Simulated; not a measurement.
All-electron atom: a nucleus of charge 111.7 with 111 electrons in [Rn] 5f14 6d10 7s1.

Method: Dirac Kohn-Sham, PBEsol, spin-unpolarised, spherical densities, point nucleus; computed with a radial shooting solver on a logarithmic mesh with Libxc functionals.

Energy parts (hartree):
total: -47157.1252
kinetic: 68810.8683
electron-nucleus: -132061.3967
Hartree: 16784.8218
exchange-correlation: -691.4187

Orbitals (lengths in bohr, moments of r in powers of bohr; <r^-3> diverges for s and p1/2; r(max) is where P^2 peaks; r(90%) holds 90 % of the orbital's charge):
\begin{tabular}{lrrrrrrr}
orbital & occ. & eigenvalue (hartree) & <r> & r(max) & r(90%) & <r^-3> & small-component weight \\ \hline
1s1/2 & 2 & -7035.843 & 0.009774 & 0.005231 & 0.0187 & - & 2.08e-01 \\
2s1/2 & 2 & -1428.033 & 0.04019 & 0.03456 & 0.0651 & - & 5.12e-02 \\
2p1/2 & 2 & -1382.464 & 0.03135 & 0.02267 & 0.0551 & - & 5.13e-02 \\
2p3/2 & 4 & -988.0079 & 0.04476 & 0.03470 & 0.0730 & 73280 & 3.86e-02 \\
3s1/2 & 2 & -381.8174 & 0.1067 & 0.09972 & 0.159 & - & 1.79e-02 \\
3p1/2 & 2 & -361.7683 & 0.09902 & 0.09101 & 0.152 & - & 1.79e-02 \\
3p3/2 & 4 & -266.4191 & 0.1229 & 0.1143 & 0.185 & 19890 & 1.41e-02 \\
3d3/2 & 4 & -238.4853 & 0.1048 & 0.08642 & 0.163 & 3604 & 1.40e-02 \\
3d5/2 & 6 & -222.2513 & 0.1112 & 0.09209 & 0.172 & 2403 & 1.32e-02 \\
4s1/2 & 2 & -108.7455 & 0.2293 & 0.2212 & 0.329 & - & 6.96e-03 \\
4p1/2 & 2 & -99.37121 & 0.2255 & 0.2161 & 0.328 & - & 6.85e-03 \\
4p3/2 & 4 & -72.24987 & 0.2693 & 0.2588 & 0.388 & 5820 & 5.39e-03 \\
4d3/2 & 4 & -58.69148 & 0.2607 & 0.2448 & 0.385 & 1031 & 5.16e-03 \\
4d5/2 & 6 & -54.33142 & 0.2722 & 0.2557 & 0.401 & 662.7 & 4.87e-03 \\
4f5/2 & 6 & -36.52866 & 0.2515 & 0.2090 & 0.383 & 180.2 & 4.51e-03 \\
4f7/2 & 8 & -35.24815 & 0.2569 & 0.2137 & 0.390 & 163.2 & 4.39e-03 \\
5s1/2 & 2 & -28.11508 & 0.4543 & 0.4410 & 0.640 & - & 2.63e-03 \\
5p1/2 & 2 & -24.02520 & 0.4631 & 0.4463 & 0.657 & - & 2.51e-03 \\
5p3/2 & 4 & -16.27782 & 0.5494 & 0.5269 & 0.778 & 1654 & 1.92e-03 \\
5d3/2 & 4 & -10.61675 & 0.5816 & 0.5448 & 0.838 & 264.3 & 1.68e-03 \\
5d5/2 & 6 & -9.52740 & 0.6074 & 0.5675 & 0.875 & 166.0 & 1.56e-03 \\
5f5/2 & 6 & -2.87544 & 0.7095 & 0.6124 & 1.07 & 33.01 & 1.12e-03 \\
5f7/2 & 8 & -2.64906 & 0.7268 & 0.6250 & 1.10 & 29.32 & 1.08e-03 \\
6s1/2 & 2 & -5.12821 & 0.9331 & 0.8766 & 1.31 & - & 7.73e-04 \\
6p1/2 & 2 & -3.69053 & 1.001 & 0.9241 & 1.42 & - & 6.71e-04 \\
6p3/2 & 4 & -2.11050 & 1.242 & 1.122 & 1.78 & 311.8 & 4.41e-04 \\
6d3/2 & 4 & -0.57807 & 1.668 & 1.360 & 2.52 & 29.42 & 2.42e-04 \\
6d5/2 & 6 & -0.46344 & 1.811 & 1.449 & 2.76 & 16.72 & 2.05e-04 \\
7s1/2 & 1 & -0.55098 & 2.387 & 2.062 & 3.47 & - & 1.14e-04 \\
\end{tabular}

The highest occupied level is 6d5/2 at -12.611 eV. Summed over all electrons, <r^2> = 70.92 bohr^2, which gives a Langevin (diamagnetic) susceptibility term of -56.2 x 10^-6 cm^3/mol. The density falls to 0.001 e/bohr^3 at r = 4.09 bohr.

Timing: the run behind this needed 0.3 s of wall time on one thread (processor not recorded).
